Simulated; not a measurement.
Reactions of CH6BClOSi, SMILES `OB(Cl)C[SiH3]`.

Computed with an electronic-structure code on PBE0-D4/def2-TZVP structures; ΔE is electronic, products minus reactants. CCSD(T)/CBS is the MP2 limit (def2-TZVPP, def2-QZVPP) plus CCSD(T) − MP2 in def2-TZVPP, frozen cores. This one scheme is used for every species. Double bonds are as drawn, so ΔE can hold a change between cis and trans. DFT in def2-TZVPP. For Br, Ga, Ge outer-core shells are correlated without core-valence functions, which leaves a few kJ/mol of doubt a bond. Scalar relativity is left out up to krypton. One conformer a species, not always the lowest.

```
                                                                 reaction  CCSD(T)/CBS(def2) (kJ/mol)
              `OB(Cl)C[SiH3]` + `F/C=C/Br` → `OBC[SiH3]` + `F/C=C(/Cl)Br`                         174
                        `OB(Cl)C[SiH3]` + `NCF` → `NB(O)Cl` + `FCC[SiH3]`                           ?
                         `OB(Cl)C[SiH3]` + CH₃SH → `CSB(O)Cl` + `C[SiH3]`                         -49
                            `OB(Cl)C[SiH3]` + `BO` → `BOC[SiH3]` + `OBCl`                         127
    `OB(Cl)C[SiH3]` + `B[SiH2]/C=C/O` → `O/C=C/B(O)Cl` + `B[SiH2]C[SiH3]`                         -20
        `OB(Cl)C[SiH3]` + `CC#C[SiH2]C` → `C[SiH2]B(O)Cl` + `CC#CC[SiH3]`                         113
                      `OB(Cl)C[SiH3]` + `N#CN` → `N#C[SiH3]` + `NCB(O)Cl`                          20
         `OB(Cl)C[SiH3]` + `[SH][GaH2]` → `[SiH3][CH2][GaH][SH]` + `OBCl`                           9
`OB(Cl)C[SiH3]` + `C[S][GeH2][OH]` → `CSB(O)Cl` + `[OH][GeH2][CH2][SiH3]`                           ?
                `OB(Cl)C[SiH3]` + `CNB(F)F` → `CNB(F)[SiH3]` + `OB(Cl)CF`                           ?
```

Q: Fill in the missing values. (An estimate is asked.)

A: the program gave: `OB(Cl)C[SiH3]` + `NCF` → `NB(O)Cl` + `FCC[SiH3]`: -80.9 kJ/mol; `OB(Cl)C[SiH3]` + `C[S][GeH2][OH]` → `CSB(O)Cl` + `[OH][GeH2][CH2][SiH3]`: +4.5 kJ/mol; `OB(Cl)C[SiH3]` + `CNB(F)F` → `CNB(F)[SiH3]` + `OB(Cl)CF`: +290.4 kJ/mol.

Largest T1 diagnostic: 0.014, for `BOC[SiH3]`.

Wall-clock times of runs on species here (5 to 13 atoms): PBE0-D4/def2-TZVPP single point (29 runs), 0.35 to 5.5 s each; MP2/def2-QZVPP single point (23 runs), 6 to 40 s each; PBE0-D4/def2-TZVP relaxation (29 runs), 2.7 s to 5.6 min each; CCSD(T)/def2-QZVPP single point (5 runs), 14 s to 4.8 min each; PBE0-D4/def2-TZVP vibrational analysis (20 runs), 7.5 s to 3.4 min each; CCSD(T)/def2-TZVPP single point (29 runs), 1.4 s to 9.1 min each. They ran on 2 to 4 threads of various AMD EPYC, Arm Neoverse and Intel Xeon processors (where recorded). Some hosts were shared with other jobs. The program was a development build.
